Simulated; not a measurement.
Two structures of CH₆AlClN₂, closed shell, reached by relaxing down either side of one saddle point (PBE0-D4/def2-TZVP). Energies are electronic, without zero-point energy. Program: an electronic-structure code. Basis: def2-TZVPP and def2-QZVPP. Cores are frozen in the correlated methods. Extrapolation: Hartree–Fock as exp(−7.88 √X), correlation as X^−2.97. First:

Al1  (0.424, -0.267, 0.852)
N2  (1.957, -1.085, 1.125)
N3  (-0.185, 0.135, -0.749)
C4  (-1.422, 0.803, -1.097)
H5  (0.356, -0.107, -1.565)
Cl6  (-0.737, 0.257, 2.522)
H7  (2.600, -1.386, 0.413)
H8  (2.308, -1.316, 2.039)
H9  (-1.979, 1.047, -0.190)
H10  (-1.250, 1.744, -1.633)
H11  (-2.072, 0.177, -1.718)
(Å)

Second:

Al1  (-0.089, -0.170, 1.085)
N2  (1.709, -0.895, 0.660)
N3  (-0.500, 0.313, -0.456)
C4  (-1.482, 0.915, -1.288)
H5  (1.626, -0.666, -0.336)
Cl6  (-0.337, -0.460, 3.162)
H7  (1.847, -1.893, 0.776)
H8  (2.510, -0.419, 1.061)
H9  (-2.405, 1.228, -0.779)
H10  (-1.087, 1.813, -1.788)
H11  (-1.793, 0.235, -2.097)
(Å)

Problem. Which bonds change from the first to the second?

Solution. CH₆AlClN₂ ([CH3][NH][Al]([NH2])[Cl]) → CH₃AlClN ([CH3][N][Al][Cl]) + NH₃ (still joined by a long Al–N bond); bonds formed: N2–H5; bonds broken: N3–H5; bonds weakened to dative contacts: Al1–N2.

Problem. Give the saddle point's structure and its height above each. (An estimate is asked for; the value comes from the calculation.)

Solution. The calculation gives: 249.5 kJ/mol above the first and 22.7 kJ/mol above the second (CCSD(T) at an estimated basis limit (MP2 extrapolated from triple and quadruple zeta, plus CCSD(T) − MP2 in triple zeta)).
Al1  (-0.054, -0.221, 1.270)
N2  (1.635, -0.848, 0.585)
N3  (-0.391, 0.238, -0.324)
C4  (-1.306, 0.827, -1.243)
H5  (1.000, -0.391, -0.303)
Cl6  (-0.514, -0.408, 3.303)
H7  (1.832, -1.836, 0.496)
H8  (2.497, -0.357, 0.781)
H9  (-2.247, 1.157, -0.784)
H10  (-0.873, 1.709, -1.736)
H11  (-1.579, 0.127, -2.046)
(Å)

The T1 diagnostic stays at or below 0.017.

Labels in which every atom is bracketed show which atoms are joined, not bond orders.

For scale, one of the runs: CCSD(T)/def2-TZVPP, 261 basis functions, launched by `dft run in.yaml --threads 8 --pin off --events-out ev --progress --plain --max-ram 19148MiB`. The run took 30 s on 8 CPU threads of an Intel Xeon 6975P-C (shared host), with 6.7 GiB of host memory at its peak.
